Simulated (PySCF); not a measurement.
**NMR problem set**

Computed data (PySCF 2.14.0 with density-fitted response routines): GFN2-xTB structure, shieldings: GIAO PBE0/pcSseg-1. One computed conformer, non-relativistic, one averaged value for each set of equivalent atoms, isolated molecule.

Chemical shifts δ = σref − σ; ¹H (σ = 31.72 ppm) and ¹³C (σ = 186.93 ppm) against TMS, all at this level. Where no couplings were computed, multiplicities follow the n + 1 count of equivalent neighbours, and m marks all less simple cases (inequivalent or close neighbours, rings, F or P nearby). Shifts are as computed. Against solution values, carbons near 30 ppm lie about +3 ppm off and those near 130 ppm about +5 ppm; carbons on Cl a further +6 ppm. Of 1211 compounds with measured shifts, 218 miss one by over three times the rms of a fit or turn the order of signals round; such compounds aren't used in these exercises. Carbons bonded to Cl come out too deshielded.

Q: C$_{5}$H$_{5}$ClO$_{2}$Si. ¹H NMR (400 MHz, computed): δ 7.83 (m, 1H), 7.71 (m, 1H), 4.52 (s, 3H). ¹³C{¹H} NMR (computed): δ 164.2, 160.5, 153.2, 136.2, 120.1. What is it?

A: SMILES O1C(C(=O)Cl)=CC([SiH3])=C1. Rings plus π bonds: 4 (1 ring in the answer). 5 carbon signals for 5 carbons: no two carbons are equivalent. Carbon types of the structure: 3 × C, 2 × CH, leaving 3 H on heteroatoms. δC 164.2: carbonyl carbon. δC 160.5: aromatic CH next to the ring oxygen. δC 153.2: substituted aromatic carbon next to the ring oxygen. δC 136.2: aromatic CH; the aromatic region.

The data come from this structure; uniqueness wasn't tested.

Q: C$_{3}$H$_{7}$N$_{3}$OSi$_{2}$. ¹H NMR (500 MHz, computed): δ 9.80 (s, 1H), 5.23 (s, 3H), 4.57 (s, 3H). ¹³C{¹H} NMR (computed): δ 173.1 (C), 160.2 (C), 159.2 (CH). Give a structure.

A: `[SiH3]Oc1nncnc1[SiH3]`. Rings plus π bonds: 4 (1 ring in the answer). 3 carbon signals for 3 carbons: no two carbons are equivalent. Carbon types of the structure: 2 × C, 1 × CH, leaving 6 H on heteroatoms. δC 173.1: aromatic carbon bearing oxygen; the electronegative substituent deshields the carbon that carries it. δC 160.2: substituted aromatic carbon next to a ring nitrogen. δC 159.2: aromatic CH between two ring heteroatoms. δH 9.80: hydrogen on an aromatic CH between two ring heteroatoms; the ring current deshields protons in the ring plane.

This is the structure that produced the data.

Cost: of two timed runs behind this (PBE0/pcSseg-1 NMR shielding; inputs of 14 to 16 atoms), the shorter needed 71 s of wall time and the longer 98 s, on one thread of Arm Neoverse N1 (where recorded). Some hosts were shared with other jobs, which can slow a run.
